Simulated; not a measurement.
Reaction (formal exchange of groups at a C–S bond): `CSC(O)=S` + `C[SiH2]OP` → `C[SiH](C)OP` + `OC(=S)S`

Calculated with an electronic-structure code (gas phase, PBE0-D4/def2-TZVP geometries, no zero-point term in ΔE). CCSD(T)/CBS is the MP2 limit (def2-TZVPP, def2-QZVPP) plus CCSD(T) − MP2 in def2-TZVPP, frozen cores. Functionals use def2-TZVPP. Each species was taken in one conformer, which may not be the lowest.

```
      species  r2SCAN-D4 energy (Eh)
   `CSC(O)=S`             -950.18062
  `C[SiH2]OP`             -748.39218
`C[SiH](C)OP`             -787.71622
    `OC(=S)S`             -910.87868
```

Problem. Work out ΔE.

Solution. ΔE = (-787.71622) + (-910.87868) − (-950.18062) − (-748.39218) = -0.02210 Eh = -58.0 kJ/mol. CCSD(T)/CBS gives -57.5 kJ/mol.

Largest T1 diagnostic among the species: 0.017.

From PBE to PBE0 (25 % exact exchange), in def2-TZVPP and without D4, ΔE moves by −3.3 kJ/mol.

Wall time of a run on species here: PBE0-D4/def2-TZVP vibrational analysis, 81 s. It ran on 2 threads of Arm Neoverse V1. Shared host; development build.
